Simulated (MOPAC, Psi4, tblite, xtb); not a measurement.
Dimer F2 ··· ClF (SMILES FF and FCl), singlet at R = 3.63 Å between the centres of mass, closest contact 2.96 Å (lowest of the rigid-body minima from ten starts at GFN2-xTB). Geometry in Å and degrees:

```
F
Cl 1 1.6409
F 1 2.9604 2 102.31
F 3 1.3965 1 89.78 2 179.55
```

- GFN2-xTB (tblite)
- SAPT0/jun-cc-pVDZ, frozen core (Psi4)
- PBE/def2-TZVP, counterpoise-corrected (Psi4)
- PBE-D3(BJ)/def2-TZVP, counterpoise-corrected (Psi4)
- HF/aug-cc-pVTZ, counterpoise-corrected (Psi4)
- MP2/aug-cc-pVTZ = Psi4 with DF-MP2/aug-cc-pVTZ, frozen core, counterpoise-corrected
- SCS-MP2/aug-cc-pVTZ = Psi4 with DF-SCS-MP2/aug-cc-pVTZ, frozen core, counterpoise-corrected
- MP2/aug-cc-pVDZ = DF-MP2/aug-cc-pVDZ, frozen core, counterpoise-corrected (Psi4)
- CCSD/aug-cc-pVDZ = DF-CCSD/aug-cc-pVDZ, frozen core, counterpoise-corrected in Psi4 1.11
- CCSD(T)/aug-cc-pVDZ = DF-CCSD(T)/aug-cc-pVDZ, frozen core, counterpoise-corrected in Psi4
- PM3, restricted, heats of formation (MOPAC)
- PM7, restricted, heats of formation (MOPAC)
- GFN1-xTB (xtb)

Question: What interaction energy does each level give?

Answer: 
```tsv
method	E_int / kcal/mol
PM7	-0.84
PM3	-0.75
GFN2-xTB	-0.47
PBE-D3(BJ)/def2-TZVP	-0.29
MP2/aug-cc-pVTZ	-0.25
GFN1-xTB	-0.15
CCSD(T)/aug-cc-pVDZ	-0.11
MP2/aug-cc-pVDZ	-0.10
SCS-MP2/aug-cc-pVTZ	-0.09
CCSD/aug-cc-pVDZ	-0.03
PBE/def2-TZVP	-0.01
SAPT0/jun-cc-pVDZ	0.06
HF/aug-cc-pVTZ	0.34
```
